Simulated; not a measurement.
Polarisability of neutral fermium, [Rn] 5f12 7s2, at imaginary frequency. All-electron calculation, scalar-relativistic Kohn-Sham, LDA (Slater exchange, Perdew-Wang correlation), spin-polarised, spherical densities, finite nucleus; open shells are filled with parallel spins first (spin-orbit coupling, left out, can overturn this in heavy ions); Fermi nuclear charge, rms radius 5.89 fm (estimated from 0.836 A^(1/3) + 0.57 fm). Program: a radial shooting solver on a logarithmic mesh with Libxc functionals. Response by self-consistent Sternheimer equations with the Hartree and adiabatic LDA kernel, the relativistic mass of each level held fixed and spin-orbit coupling left out.

w (hartree),alpha1(iw) (bohr^3)
0.00266,109.2
0.0143,108.3
0.0360,103.2
0.0697,89.94
0.118,68.77
0.186,46.66
0.280,29.66
0.413,18.67
0.605,12.00
0.892,7.829
1.35,4.989
2.12,2.932
3.59,1.478
6.94,0.5628
17.5,0.1243

Static values: alpha1 = 109.3 bohr^3 (16.19 angstrom^3; uncoupled 194.2). C6 = 1503, triple-dipole C9 = 115200 atomic units. One-pole (London) frequency 4 C6 / (3 alpha1^2) = 0.168 hartree, against 0.154 for minus the highest occupied eigenvalue. Recommended static value: 113 bohr^3 (Schwerdtfeger and Nagle, 2023 table).

The calculation behind this took 2.1 s (wall time) on one thread (processor not recorded).
